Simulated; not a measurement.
Basis sets compared for the cluster B2C3 (the lowest singlet isomer of a short search). The state is a singlet with charge 0. Geometry r2SCAN-D4/def2-SVP. The program on 2 threads of Arm Neoverse V1 on a shared host; times are rough, and most runs start from earlier orbitals.

```xyz
5

B     0.772    0.581   -0.667
B    -0.613   -0.372   -0.929
C    -1.163   -0.829    0.288
C     1.064    0.699    0.709
C    -0.059   -0.078    0.599
```

The structure comes from a short search, and lower isomers may exist.

Binding counts from free atoms (B doublet, C triplet) in the same basis, without a counterpoise term.

| level | functions | energy (Eh) | HOMO (eV) | LUMO (eV) | binding per atom (eV) | wall time |
| --- | --- | --- | --- | --- | --- | --- |
| PBE-D4/def2-SVP | 70 | -163.3646 | -6.10 | -4.66 | 5.16 | 0.65 s |
| PBE-D4/def2-TZVP (with forces) | 155 | -163.5382 | -6.14 | -4.76 | 5.06 | 1.8 s |
| r2SCAN-D4/def2-TZVP | 155 | -163.6484 | -6.26 | -4.74 | 4.77 | 3 s |
| PBE0-D4/def2-SVP | 70 | -163.3558 | -7.07 | -3.98 | 4.87 | 0.75 s |

Task: Estimate the rows for PBE-D4/def2-TZVPD, r2SCAN-D4/def2-TZVPD, PBE0-D4/def2-TZVPD.

Result: 
```json
{"level": "PBE-D4/def2-TZVPD", "functions": "185", "energy (Eh)": "-163.5386", "HOMO (eV)": "-6.15", "LUMO (eV)": "-4.77", "binding per atom (eV)": "5.06", "wall time": "2 s"}
{"level": "r2SCAN-D4/def2-TZVPD", "functions": "185", "energy (Eh)": "-163.6486", "HOMO (eV)": "-6.27", "LUMO (eV)": "-4.74", "binding per atom (eV)": "4.77", "wall time": "3.9 s"}
{"level": "PBE0-D4/def2-TZVPD", "functions": "185", "energy (Eh)": "-163.5297", "HOMO (eV)": "-7.09", "LUMO (eV)": "-4.06", "binding per atom (eV)": "4.77", "wall time": "2.4 s"}
```
